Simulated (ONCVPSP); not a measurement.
Scattering properties, ONCV potential for gadolinium (Gd)

Gd, optimised norm-conserving Vanderbilt (ONCV), made with ONCVPSP 4.0.1 (PBEsol, scalar-relativistic). Core [Kr] 4d10, reference 4f7 5s2 5p6 5d1 (charge +2). Waves: 5s: rc 2.10 bohr, ncon 4, nbas 8, qcut 7.2 1/bohr, 1 projector; 5p: rc 1.95 bohr, ncon 4, nbas 7, qcut 7.1 1/bohr, 3 projectors, debl 3 Ha; 5d: rc 2.00 bohr, ncon 4, nbas 7, qcut 5.4 1/bohr, 2 projectors, debl 3.6 Ha; 4f: rc 0.75 bohr, ncon 4, nbas 7, qcut 14 1/bohr, 2 projectors, debl 3.4 Ha. Local part: polynomial inside 0.55 bohr (lpopt 5, dvloc0 -1 Ha). Core correction: none.

The phase is arctan(r·R′/R) of the radial function R(r), unwrapped; energies in Ha, scanned from -4 to 5 Ha. A pole is an energy at which the radial function vanishes at the test radius. The pseudo phase is shifted by a multiple of π to meet the all-electron one at the reference energy, and phase errors are pseudo minus all-electron; the curves can meet again beyond the range given. Levels narrower than the energy grid can be missing from the lists of poles. Where the grid stepped over a known ghost or core level, its pole and its step of π were put in at the level’s energy.

| channel | radius (bohr) | reference energy (Ha) | poles, all-electron | poles, pseudo | unbroken range about the reference energy with phases within 0.05 rad | phase error 1 Ha above the reference energy (rad) |
| --- | --- | --- | --- | --- | --- | --- |
| s | 2.13 | -2.34 | -2.04, 3.81 | -2.04, 3.52 | below 0.1 | -0.001 |
| p | 1.98 | -1.51 | -0.69 | -0.69 | the whole range | -0.000 |
| d | 2.03 | -0.56 | 0.97 | -2.87, 0.97 | above -2.8 | -0.000 |
| f | 0.76 | -0.83 | 4.86 | 4.86 | the whole range | +0.000 |

Note: ghosts flagged at negative energy: s at -1243.3 eV, s at -133.9 eV, p at -416.3 eV, d at -78.2 eV; no localised positive-energy state flagged. A true bound ghost makes a file unfit for plane-wave use.

Phases in the s channel:

```tsv
E (Ha)	all-electron	pseudo
-3.98	1.265	1.266
-3.74	1.231	1.232
-3.50	1.180	1.181
-3.26	1.096	1.097
-3.02	0.923	0.925
-2.78	0.400	0.402
-2.54	-0.848	-0.848
-2.30	-1.378	-1.378
-2.06	-1.560	-1.560
-1.82	-1.656	-1.656
-1.58	-1.725	-1.725
-1.34	-1.784	-1.785
-1.10	-1.845	-1.846
-0.86	-1.915	-1.917
-0.62	-2.006	-2.011
-0.38	-2.135	-2.146
-0.14	-2.342	-2.366
0.10	-2.693	-2.745
0.34	-3.222	-3.303
0.58	-3.734	-3.804
0.82	-4.060	-4.109
1.06	-4.250	-4.286
1.30	-4.369	-4.396
1.54	-4.448	-4.471
1.78	-4.505	-4.525
2.02	-4.548	-4.566
2.26	-4.582	-4.599
2.50	-4.610	-4.627
2.74	-4.634	-4.651
2.98	-4.654	-4.671
3.22	-4.673	-4.691
3.46	-4.690	-4.708
3.70	-4.705	-4.726
3.94	-4.720	-4.743
4.18	-4.735	-4.760
4.42	-4.750	-4.779
4.66	-4.765	-4.799
4.90	-4.781	-4.822
```

Time and hardware: the ONCVPSP run behind this took 4.8 s of wall time on one thread (processor not recorded).
